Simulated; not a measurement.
Question: These are the eigenvalues of the occupied orbitals of an atom or ion with whole-number occupations (eV). Method: scalar-relativistic Kohn-Sham, RPBE, spin-unpolarised, spherical densities, point nucleus; computed with a radial shooting solver on a logarithmic mesh with Libxc functionals.

1s: -139381.4
2s: -26821.43
2p: -21601.21
3s: -6926.520
3p: -5503.665
3d: -4418.746
4s: -1837.835
4p: -1375.208
4d: -961.9032
4f: -541.2316
5s: -420.3507
5p: -272.9035
5d: -132.4190
6s: -60.1796
6p: -27.3619
5f: -6.2938

Which element is it, and in what charge state? The configuration may be excited.

Answer: Z = 99, einsteinium, charge +1: Es+ in [Rn] 5f12. The list shows which subshells hold electrons but not how many an open one holds; the 1s level, -5122.2 hartree, gives Z - s = 101.2 by -(Z - s)^2/2, which with screening and relativity narrows Z to a few neighbours, and the depths of the outer levels then fix element, charge and occupations together.

The calculation behind this took 0.22 s on one thread (processor not recorded).
